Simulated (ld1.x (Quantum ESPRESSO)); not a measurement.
Plane-wave convergence, TM potential for Pb (Z = 82)

```json
{"Element": "lead (Pb)", "Generator": "ld1.x (Quantum ESPRESSO) 7.5", "Type": "norm-conserving Troullier–Martins (Kleinman–Bylander form)", "Functional": "PBE", "Relativity": "scalar-relativistic", "Frozen core": "[Kr] 4d10 4f14", "Valence charge": "22", "Reference configuration": "5s2 5p6 5d10 6s1 6p3", "Partial waves": "5s (bound): rc 1.10 bohr; 5d (bound): rc 1.20 bohr; 5f channel at 0.4 Ry: rc 1.05 bohr; 5p (bound): rc 1.00 bohr", "Local potential": "the p channel", "Core correction": "none"}
```

Occupied shells without a wave of their own: 6p, 6s. They enter only through the test configuration that unscreens the potential.

The pseudo-atom Hamiltonian at the reference potential is diagonalised in spherical Bessel functions j_l(qr) that vanish at 20 bohr, with q² up to the cutoff. All-electron valence levels (Ry): 5s -10.7300, 6s -0.9661, 5d -1.6812, 5p -6.4425, 6p -0.3100.

**Question.** How do the lowest levels (Ry) of each channel move with the cutoff, and are there ghosts?

**Answer.**

| cutoff (Ry) | s #1 | s #2 | s #3 | d #1 | d #2 | f #1 | f #2 | p #1 | p #2 | Σ f·Δε (mRy) |
| --- | --- | --- | --- | --- | --- | --- | --- | --- | --- | --- |
| 8 | -9.2235 | -0.7123 | -0.0291 | -0.2667 | 0.0546 | 0.1042 | 0.2203 | -3.8885 | -0.1202 | 33372.7 |
| 15 | -9.4582 | -0.8601 | -0.0420 | -0.8522 | 0.0477 | 0.1042 | 0.2202 | -5.7264 | -0.2382 | 15518.8 |
| 25 | -9.7744 | -0.8750 | -0.0431 | -1.4399 | 0.0444 | 0.1042 | 0.2201 | -6.1179 | -0.2885 | 6494.9 |
| 35 | -10.2972 | -0.9334 | -0.0474 | -1.6416 | 0.0433 | 0.1042 | 0.2201 | -6.1380 | -0.2907 | 3247.0 |
| 50 | -10.6355 | -1.0003 | -0.0526 | -1.6776 | 0.0432 | 0.1042 | 0.2201 | -6.2747 | -0.2985 | 1299.8 |
| 70 | -10.6605 | -1.0135 | -0.0538 | -1.6788 | 0.0431 | 0.1042 | 0.2201 | -6.4054 | -0.3099 | 405.3 |
| 100 | -10.6985 | -1.0154 | -0.0539 | -1.6810 | 0.0431 | 0.1042 | 0.2200 | -6.4321 | -0.3134 | 134.9 |
| 140 | -10.7267 | -1.0197 | -0.0542 | -1.6811 | 0.0431 | 0.1042 | 0.2197 | -6.4376 | -0.3136 | 39.5 |
| 180 | -10.7276 | -1.0200 | -0.0542 | -1.6812 | 0.0431 | -10.8211 | 0.1042 | -6.4421 | -0.3140 | 8.9 |
| 260 | -10.7299 | -1.0201 | -0.0543 | -1.6812 | 0.0431 | -18.4684 | 0.1042 | -6.4425 | -0.3141 | 1.2 |
| 400 | -10.7300 | -1.0202 | -0.0543 | -1.6812 | 0.0431 | -19.8681 | 0.1042 | -6.4427 | -0.3141 | 0.0 |

Result: ghost state, extra bound levels that the all-electron valence spectrum of the same l lacks: f at -270.3 eV (a true bound ghost makes a file unfit for plane-wave use); 10 mRy is reached at 180 Ry and 1 mRy at 300 Ry.

Note: ghost state, extra bound levels that the all-electron valence spectrum of the same l lacks: f at -270.3 eV. A true bound ghost makes a file unfit for plane-wave use. The potential misses its own reference levels by up to 0.7 eV. Its largest configuration-test error is +715 meV.

Timing: the calculation behind this took 1.6 s on one thread (processor not recorded).
